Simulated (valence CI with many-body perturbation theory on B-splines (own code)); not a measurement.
Ds XL: one-electron terms

Calculated by relativistic CI+MBPT: three valence electrons over a frozen Dirac-Fock core [Xe] 4f14, a basis of 7 s, 7 p, 8 d, 6 f, 4 g, 1 h functions for each j, with the one-electron correlation potential Σ1 (screened to all orders), the two-electron term Σ2, the three-electron term Σ3, Breit, model QED; selected single and double excitations, second order for the rest, scaled by the run's own slope (own B-spline code, finite nucleus).

The last digits are not significant, and no measured levels were compared; by estimate large intervals hold to a few tenths of a per cent, small ones and those within an open d or f shell to about a per cent. The list stops below the first excitations out of the core.

These are the spectroscopic orbitals of the CI (the correlating ones are not listed), shaped by the core and the other valence electrons. h is the expectation value of the core's Dirac-Fock operator, without the valence repulsion; Σ1 is computed up to l = 3 at one energy for each symmetry, that of its lowest orbital but kept below the first core excitation, so for empty shells it is not the orbital's own correlation shift; Breit and QED include the response of the core.

| Orbital | h (hartree) | Σ1 (cm⁻¹) | Breit (cm⁻¹) | QED (cm⁻¹) | ⟨r⟩ (bohr) |
| --- | --- | --- | --- | --- | --- |
| 6s1/2 | -43.298 | -16821 | 8872 | 6557 | 0.7527 |
| 7s1/2 | -28.816 | -6820 | 4745 | 3538 | 1.127 |
| 8s1/2 | -20.613 | -3634 | 2798 | 2130 | 1.576 |
| 6p1/2 | -41.302 | -16986 | 13353 | 1234 | 0.7691 |
| 7p1/2 | -27.709 | -7176 | 7318 | 686 | 1.152 |
| 8p1/2 | -19.931 | -3874 | 4292 | 419 | 1.609 |
| 6p3/2 | -37.531 | -11327 | 5423 | 1330 | 0.8509 |
| 7p3/2 | -25.63 | -5302 | 3099 | 766 | 1.248 |
| 8p3/2 | -18.656 | -3003 | 2296 | 477 | 1.722 |
| 5d3/2 | -55.128 | -22040 | 10283 | -1019 | 0.5270 |
| 6d3/2 | -34.449 | -11051 | 4825 | -354 | 0.8785 |
| 7d3/2 | -23.866 | -5611 | 2753 | -192 | 1.296 |
| 5d5/2 | -53.735 | -19913 | 6268 | -382 | 0.5429 |
| 6d5/2 | -33.773 | -10944 | 3082 | -79.4 | 0.8974 |
| 7d5/2 | -23.48 | -5592 | 1830 | -38.1 | 1.318 |
| 5f5/2 | -46.088 | -39249 | 2708 | -1048 | 0.5595 |
| 6f5/2 | -30.102 | -11891 | 1516 | -442 | 0.9385 |
| 5f7/2 | -45.715 | -33332 | 773 | -762 | 0.5659 |
| 6f7/2 | -29.905 | -11326 | 551 | -309 | 0.9456 |
| 5g7/2 | -38.418 |  | -372 | -583 | 0.5707 |
| 5g9/2 | -38.358 |  | -1257 | -503 | 0.5730 |

Among the shells of the start configuration 5d3, Σ1 is largest in size for 5d3/2, where it is 0.18 % of h.

Lowest root of each symmetry, sizes in configuration state functions:

| J | Parity | Roots | Reference | Variational | Second order | Change by selected CI (cm⁻¹) | Change by second order (cm⁻¹) |
| --- | --- | --- | --- | --- | --- | --- | --- |
| 1/2 | even | 3 | 57 | 2702 | 7228 | -1842 | -1 |
| 3/2 | even | 6 | 101 | 4711 | 10090 | -2100 | -1 |
| 5/2 | even | 6 | 120 | 5629 | 12950 | -1389 | -1 |
| 7/2 | even | 4 | 110 | 5308 | 13894 | -1764 | -1 |
| 9/2 | even | 4 | 91 | 4919 | 14172 | -1749 | -1 |
| 11/2 | even | 1 | 59 | 2503 | 9449 | -1745 | -2 |
| 1/2 | odd | 2 | 73 | 3268 | 2533 | -1452 | -1 |
| 3/2 | odd | 3 | 134 | 5453 | 7011 | -2080 | -2 |
| 5/2 | odd | 4 | 164 | 6233 | 9620 | -2713 | -1 |
| 7/2 | odd | 4 | 165 | 6288 | 12588 | -1112 | -1 |
| 9/2 | odd | 3 | 141 | 5447 | 11731 | -1257 | -1 |
| 11/2 | odd | 2 | 105 | 4627 | 8781 | -1425 | -2 |
| 13/2 | odd | 1 | 66 | 3215 | 5539 | -1789 | -2 |

The calculation behind this needed 50 s on one thread of Intel Xeon at 2.3 GHz. The host was shared with other jobs.
